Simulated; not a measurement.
# Redistribution: C2HF3 + C4H2F4 → C2H2F2 + C4HF5

Species: C2HF3 (trifluoroethylene) `FC=C(F)F`, singlet; C4H2F4 `FC1=CC(F)(F)C1F`, singlet; C2H2F2 `C=C(F)F`, singlet; C4HF5 `FC1=C(F)C(F)(F)C1F`, singlet. The partners trade F for H; both sit on C, so the bond types are kept.

Shapes, held fixed at every level: PBE0-D4/def2-TZVP. Programs: an electronic-structure code. The zero-point and thermal change to 298 K, harmonic and unscaled (PBE0-D4/def2-TZVP), is -0.2 kJ/mol.

```
                level                    kind  ΔH(298 K) (kJ/mol)
     SPW92/def2-TZVPP                     LDA               -28.1
  BHLYP-D4/def2-TZVPP           global hybrid               -21.8
   PBE0-D4/def2-TZVPP           global hybrid               -25.5
r2SCAN0-D4/def2-TZVPP           global hybrid               -26.3
   wB97M-V/def2-TZVPP  range-separated hybrid               -22.8
   wB97X-V/def2-TZVPP  range-separated hybrid               -22.3
     CCSD(T)/def2-SVP   coupled cluster or CI               -20.1
       MP2/def2-TZVPP     perturbation theory               -25.3
```

MP2/def2-TZVPP gives ΔH(298 K) = -25.3 kJ/mol; the levels span -28.1 to -20.1. The median of the levels is -24.1. No measured value is set beside it here.

Run times: 36 timed runs behind this (inputs of 6 to 10 atoms) took 0.7 s to 5.9 min of wall time each (median 3.8 s), on 2 to 8 threads of Arm Neoverse V1 or Intel Xeon 6975P-C (where recorded). Some hosts were shared, so the times are rough. The program was a development build.
